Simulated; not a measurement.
Geometry optimisation, DFT r2SCAN-D3(BJ), scalar-relativistic, plane waves, PAW.

input.yaml

```yaml
accuracy: low
crystal:
  lattice:
    - [7.160899, 0.0, 0.0]
    - [0.0, 7.160899, 0.0]
    - [0.0, 0.0, 7.160899]
  atoms:
    - { symbol: Cl, position: [0.7191064, 0.0869758, 0.6301925] }
    - { symbol: H, position: [0.6400817, 0.0567089, 0.4727474] }
    - { symbol: Cl, position: [0.2190585, 0.6900355, 0.4841513] }
    - { symbol: H, position: [0.1608289, 0.771102, 0.632433] }
    - { symbol: Cl, position: [0.2103145, 0.2329438, 0.8072284] }
    - { symbol: H, position: [0.3660339, 0.2242765, 0.8945571] }
    - { symbol: Cl, position: [0.4856783, 0.7920685, 0.9999631] }
    - { symbol: H, position: [0.4339562, 0.821198, 0.8313623] }
    - { symbol: Cl, position: [0.8757624, 0.4731554, 0.192256] }
    - { symbol: H, position: [0.8764577, 0.4111426, 0.024614] }
    - { symbol: Cl, position: [0.961866, 0.8210367, 0.9318802] }
    - { symbol: H, position: [0.811812, 0.9103836, 0.9699701] }
    - { symbol: Cl, position: [0.3143202, 0.2776924, 0.2899752] }
    - { symbol: H, position: [0.3520795, 0.3375391, 0.1258334] }
    - { symbol: Cl, position: [0.712901, 0.6148849, 0.5901224] }
    - { symbol: H, position: [0.5693546, 0.7119655, 0.546308] }
basis:
  ecutwfc: 500.0
kpoints:
  mp_grid: { grid: [1, 1, 1] }
hamiltonian:
  xc: r2scan
  dispersion: d3bj
scf:
  occupations: { method: fermi_dirac, width: 0.02 }
  lower_state_search: "off"
relax:
  f_tol: 0.3
  max_steps: 15
  adjacent_minimum: "off"
```

Command:

```bash
$ dft run input.yaml --threads 1 --pin off --max-ram 3072MiB --backend cpu --events-out ev --progress --plain --runs-dir out
```

**Question.** Where does it end, and by what steps?

**Answer.** The run ended unconverged. The force dipped under the threshold on the way, but the program's further checks kept it going. Limits of this set-up: coarse k mesh, low accuracy level. After 14 steps the energy has fallen by 1.496 eV; H14 moved furthest, 1.57 Å.

```csv
step,energy less start (eV),largest force component (eV/Å),accepted
0,0.0000,0.442,yes
1,-0.3706,0.662,yes
2,-0.5427,1.486,yes
3,-0.8124,0.679,yes
4,-0.9892,0.742,yes
5,-1.1021,0.577,yes
6,-1.1933,0.640,yes
7,-1.2588,0.425,yes
8,-1.3045,0.789,yes
9,-1.3635,0.339,yes
10,-1.3756,0.617,yes
11,-1.4339,0.202,yes
12,-1.4649,0.474,yes
13,-1.4879,0.589,yes
14,-1.4960,0.817,yes
```

```xyz
16
Lattice="7.1609 0.0000 0.0000 0.0000 7.1609 0.0000 0.0000 0.0000 7.1609" Properties=species:S:1:pos:R:3
Cl 5.515 0.369 3.634
H 4.347 0.736 3.169
Cl 1.681 5.800 3.612
H 1.038 5.945 4.734
Cl 1.079 2.477 5.637
H 1.749 2.022 6.640
Cl 2.988 5.339 7.494
H 3.649 4.627 6.633
Cl 6.083 3.287 1.311
H 6.629 3.025 0.168
Cl 6.867 6.179 6.663
H 5.901 6.615 5.858
Cl 2.889 1.725 1.685
H 4.016 2.321 1.371
Cl 4.470 3.900 4.675
H 3.468 4.589 4.198
```

Run time: 2.8 min on 1 thread of Arm Neoverse V2, with other jobs on the host, peak memory 0.65 GiB.
